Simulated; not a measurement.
Reactions of `[NH2][Sc]([NH2])[Cl]`.

Isolated molecules relaxed with PBE0-D4/def2-TZVP; ΔE leaves out vibrations. CCSD(T)/CBS adds triple-zeta CCSD(T) − MP2 to the extrapolated MP2 energy (def2 sets, frozen cores). This one scheme is used for every species. def2 core potentials past Kr. For Br, Mg, Sc, Sn, Ta outer-core shells are correlated without core-valence functions, which leaves a few kJ/mol of doubt a bond. Scalar relativity is left out up to krypton. One conformer a species, not always the lowest.

| reaction | CCSD(T)/CBS(def2) (kJ/mol) |
| --- | --- |
| `[NH2][Sc]([NH2])[Cl]` + `CN(C)C` → `C[N](C)[Sc]([NH2])[NH2]` + `CCl` | 138 |
| `[NH2][Sc]([NH2])[Cl]` + `[OH][SnH]([Cl])[Br]` → `[NH2][Sc]([NH2])[OH]` + `[Cl][SnH]([Cl])[Br]` | -6 |
| `[NH2][Sc]([NH2])[Cl]` + `C[Si](F)(Cl)C#N` → `[NH2][Sc]([NH2])[F]` + `C[Si](Cl)(Cl)C#N` | 46 |
| `[NH2][Sc]([NH2])[Cl]` + `[CH3][SnH2][SiH2]N` → `[NH2][Sc]([NH2])[NH2]` + `[CH3][SnH2][SiH2]Cl` | ? |
| `[NH2][Sc]([NH2])[Cl]` + `C[O][Mg][OH]` → `[NH2][Sc]([OH])[Cl]` + `C[O][Mg][NH2]` | -13 |
| `[NH2][Sc]([NH2])[Cl]` + `B[Si](C)(C)F` → `[CH3][Sc]([NH2])[NH2]` + `B[Si](C)(F)Cl` | ? |
| `[NH2][Sc]([NH2])[Cl]` + `C=C(F)[SiH2]Cl` → `[NH2][Sc]([Cl])[Cl]` + `C=C(F)[SiH2]N` | -74 |
| `[NH2][Sc]([NH2])[Cl]` + `[NH2][Ta]([OH])(=[S])[Cl]` → `[NH2][Sc]([Cl])[Cl]` + `[NH2][Ta]([NH2])([OH])=[S]` | -36 |
| `[NH2][Sc]([NH2])[Cl]` + `C[NH][AlH][OH]` → `[NH2][Sc]([OH])[Cl]` + `C[NH][AlH][NH2]` | ? |

Question: Fill in the missing values. (Estimate.)

Answer: the program gave: `[NH2][Sc]([NH2])[Cl]` + `[CH3][SnH2][SiH2]N` → `[NH2][Sc]([NH2])[NH2]` + `[CH3][SnH2][SiH2]Cl`: +73.9 kJ/mol; `[NH2][Sc]([NH2])[Cl]` + `B[Si](C)(C)F` → `[CH3][Sc]([NH2])[NH2]` + `B[Si](C)(F)Cl`: +138.9 kJ/mol; `[NH2][Sc]([NH2])[Cl]` + `C[NH][AlH][OH]` → `[NH2][Sc]([OH])[Cl]` + `C[NH][AlH][NH2]`: -27.2 kJ/mol.

Largest T1 diagnostic: 0.020, for `[NH2][Ta]([NH2])([OH])=[S]`.

Wall times of runs on species here (5 to 16 atoms): PBE0-D4/def2-TZVP relaxation (26 runs), 6.5 to 65 s each on 2 to 4 threads, plus one NVIDIA H100 GPU for 5 of the runs; PBE0-D4/def2-TZVP vibrational analysis (20 runs), 16 s to 4.5 min each on 2 to 4 threads, plus one NVIDIA H100 GPU for 5 of the runs. They ran on various AMD EPYC, Arm Neoverse and Intel Xeon processors (where recorded). Some hosts and some GPUs were shared, so the times are rough. The program was a development build.
